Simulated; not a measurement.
Reactions of `BNC(O)F`.

Isolated molecules relaxed with PBE0-D4/def2-TZVP; ΔE leaves out vibrations. CCSD(T)/CBS adds triple-zeta CCSD(T) − MP2 to the extrapolated MP2 energy (def2 sets, frozen cores). This one scheme is used for every species, atoms too. Functionals use def2-TZVPP. Open shells (•) are unrestricted, without spin–orbit coupling. Spin–orbit coupling would lower the free atoms: a little for B, C, F, O. For Ge outer-core shells are correlated without core-valence functions, so the limit isn't a true one: a few kJ/mol of doubt a bond, and 10 to 20 or more in all where bonds break to atoms. Scalar relativity is left out up to krypton. Each species was taken in one conformer, which may not be the lowest.

| reaction | PBE0-D4 (kJ/mol) | ωB97X-V (kJ/mol) | HF/CBS(def2) (kJ/mol) | CCSD(T)/CBS(def2) (kJ/mol) |
| --- | --- | --- | --- | --- |
| `BNC(O)F` + H₂ → `BNCO` + H–F | -53 | -45 | -54 | -61 |
| `BNC(O)F` + `[OH][GeH3]` → `OC(F)[O][GeH3]` + `BN` | -19 | -22 | -22 | -18 |
| `BNC(O)F` → B• + C• + F• + 5 H• + N• + O• | 3824 | 3827 | 2690 | 3805 |
| `BNC(O)F` → `COB(N)F` | -315 | -313 | -337 | -325 |
| `BNC(O)F` → `NBOCF` | -139 | -138 | -151 | -142 |
| `BNC(O)F` → `OCNBF` | -155 | -152 | -162 | -161 |
| `BNC(O)F` + `C=C(C)CC` → `BC(=C)CC` + `CNC(O)F` | 164 | 162 | 156 | 163 |
| `BNC(O)F` + H₂S → `BNC(F)S` + H₂O | 21 | 27 | 46 | 16 |
| `BNC(O)F` + CH₄ → `BNC(C)F` + H₂O | -6 | -4 | 0 | -16 |
| `BNC(O)F` + H–F → `OC(F)F` + `BN` | -15 | -19 | -30 | -6 |

Largest T1 diagnostic: 0.014, for B•.

Wall-clock times of runs on species here (2 to 15 atoms): PBE0-D4/def2-TZVPP single point (19 runs), 0.05 to 4.3 s each on 2 to 4 threads; CCSD(T)/def2-TZVPP single point (19 runs), 0.1 s to 15 min each on 2 to 4 threads, plus one NVIDIA H100 GPU for one of the runs. They ran on various AMD EPYC, Arm Neoverse and Intel Xeon processors (where recorded). Some hosts and some GPUs were shared, so the times are rough. The program was a development build.
